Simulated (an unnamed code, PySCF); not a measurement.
Gas-phase reaction R1 + R2 → P1, each structure at its B3LYP-D3(BJ)/def2-TZVP stationary point, reached from a drawn start (curvature not checked).
P1, C6H10 (SMILES C=C.C=CC=C) (charge 0, multiplicity 1):
```xyz
16

C     -1.364     0.456    -1.108
C     -0.650     1.497    -0.682
C      0.810     1.544    -0.582
C      1.663     0.911    -1.386
C     -0.827    -1.676     1.869
C      0.423    -1.754     1.436
H     -0.896    -0.479    -1.391
H     -2.443     0.502    -1.168
H     -1.174     2.389    -0.351
H      1.210     2.171     0.210
H      1.320     0.316    -2.224
H      2.733     0.979    -1.237
H     -1.235    -2.398     2.567
H     -1.488    -0.884     1.540
H      1.089    -2.545     1.763
H      0.829    -1.029     0.742
```
R1: C4H6 (SMILES C=CC=C), charge 0, multiplicity 1.
R2: C2H4 (SMILES C=C), charge 0, multiplicity 1.

P less R. P1 is a non-covalent complex of ethylene with gauche butadiene, while R1 is s-trans butadiene, so the energy includes that change of conformer. No zero-point or thermal terms. One arrangement of each flexible species, with no search for the lowest. No counterpoise correction.

Frozen-core correlation throughout. CBS(a, b) extrapolates the correlation energy as X⁻³ and adds the Hartree–Fock energy of set b.

The values were computed with the unnamed code; PySCF for the D3/D4 terms. No computed number here is a measurement.

The comparison value is 1.03 kcal/mol (MP2/CBS(aug-cc-pVTZ, aug-cc-pVQZ) + ΔCCSD(T)/aug-cc-pVDZ). It is a level with limits of its own, not the exact answer.

Q: Order these levels by how close they come to the comparison value for the reaction energy, closest first: B3LYP-D3(BJ)/def2-TZVPPD, r2SCAN-D4/def2-TZVPPD, HF/aug-cc-pVQZ, SCS-MP2/aug-cc-pVDZ, PBE0/def2-TZVPPD. Give each level's value less the comparison value.

A: B3LYP-D3(BJ)/def2-TZVPPD (0.26 kcal/mol), SCS-MP2/aug-cc-pVDZ (-0.57 kcal/mol), r2SCAN-D4/def2-TZVPPD (0.84 kcal/mol), PBE0/def2-TZVPPD (1.94 kcal/mol), HF/aug-cc-pVQZ (3.44 kcal/mol)
